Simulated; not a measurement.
`CC(C)=O` + `[OH][SnH3]` → `CC(=O)[O][SnH3]` + CH₄ at 600 K and 1 bar (substitution at a C–C bond).

Program: an electronic-structure code. Geometries: PBE0-D4/def2-TZVP. ΔE: electronic, gas phase. CBS: MP2 limit from def2 TZ/QZ plus the TZ coupled-cluster correction, frozen cores. This one scheme is used for every species. Elements past krypton have def2 core potentials. For Sn outer-core shells are correlated without core-valence functions, which leaves a few kJ/mol of doubt a bond. Close contacts that the SMILES don't draw, and that count in the energies: Sn···O 2.65 Å in `CC(=O)[O][SnH3]`.

| species | CCSD(T)/CBS energy (Eh) | H − E (kJ/mol) | S (J/(mol·K)) |
| --- | --- | --- | --- |
| `CC(C)=O` | -192.94016 | 267.8 | 372.0 |
| `[OH][SnH3]` | -291.59405 | 126.1 | 344.5 |
| `CC(=O)[O][SnH3]` | -444.10417 | 253.8 | 460.7 |
| CH₄ | -40.46206 | 140.4 | 215.7 |

H − E and S are ideal-gas, rigid-rotor, harmonic terms from PBE0-D4/def2-TZVP, for one conformer and one mirror image of each species. 1 Eh = 2625.50 kJ/mol, R = 8.31446 J/(mol·K).

Q: By hand: ΔE, ΔH, ΔS and ΔG.

A: ΔE = (-444.10417) + (-40.46206) − (-192.94016) − (-291.59405) = -0.03202 Eh = -84.1 kJ/mol. Δ(H − E) = 253.8 + 140.4 − 267.8 − 126.1 = 0.3, so ΔH = -83.8 kJ/mol. ΔS = 460.7 + 215.7 − 372.0 − 344.5 = -40.1 J/(mol·K). ΔG = -83.8 − 600 × (-40.1)/1000 = -59.7 kJ/mol.

Q: By hand: the equilibrium constant, and the temperature at which ΔG would vanish if ΔH and ΔS stayed fixed.

A: log₁₀ K = −ΔG/(RT ln 10) = 5.2. ΔG = 0 at ΔH/ΔS = 2090 K.

ΔH outweighs TΔS. A doubt of 5 kJ/mol in ΔE shifts log₁₀ K by 0.4 here. Other conformers and mirror images would add mixing entropy, several J/(mol·K) or more a flexible species. Modes under 60 cm⁻¹, often nearly free rotors, make the harmonic entropy too high. These are equilibria of isolated gas molecules and say nothing of rates. Largest T1 diagnostic: 0.016 (customary marks: 0.02 for closed shells, 0.045 for open ones).

Wall times of runs on species here (5 to 11 atoms): PBE0-D4/def2-TZVP relaxation (4 runs), 0.85 to 79 s each; PBE0-D4/def2-TZVP vibrational analysis (4 runs), 1.7 s to 2.5 min each. They ran on 2 to 4 threads of Arm Neoverse V1 or Arm Neoverse V2 (where recorded). Some hosts were shared with other jobs. The program was a development build.
